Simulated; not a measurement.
Md, 101 electrons, occupied as [Rn] 5f13 7s2. Method: scalar-relativistic Kohn-Sham, PBE, spin-polarised, spherical densities, point nucleus; open shells are filled with parallel spins first (spin-orbit coupling, left out, can overturn this in heavy ions); computed with a radial shooting solver on a logarithmic mesh with Libxc functionals.

Normalised radial functions P(r) = r R(r), r in bohr:

r,6p down,7s up
0.001533,0.0061,0.0317
0.002478,0.0127,0.0381
0.004037,0.0264,0.0413
0.006524,0.0520,0.0355
0.01054,0.0949,0.0140
0.01718,0.1502,-0.0254
0.02776,0.1723,-0.0588
0.04522,0.0667,-0.0318
0.07308,-0.1689,0.0615
0.1181,-0.1822,0.0531
0.1924,0.2490,-0.1059
0.3109,0.1209,0.0149
0.5025,-0.4803,0.1443
0.8186,0.2109,-0.2006
1.323,0.9285,-0.1097
2.155,0.5658,0.4101
3.483,0.1235,0.5647
5.628,0.0079,0.3020
9.169,0.0001,0.0589

6p down: eigenvalue -25.080 eV, 4 radial nodes at r = 0.0524, 0.149, 0.337, 0.747 bohr, <r> = 1.59 bohr, 90 % of the charge inside 2.32 bohr. 7s up: eigenvalue -4.106 eV, 6 radial nodes at r = 0.0128, 0.0540, 0.139, 0.303, 0.633, 1.47 bohr, <r> = 3.80 bohr, 90 % of the charge inside 5.67 bohr.

The calculation behind this took 0.41 s of wall time on one thread of Arm Neoverse V2. The host was shared, so the time is rough.
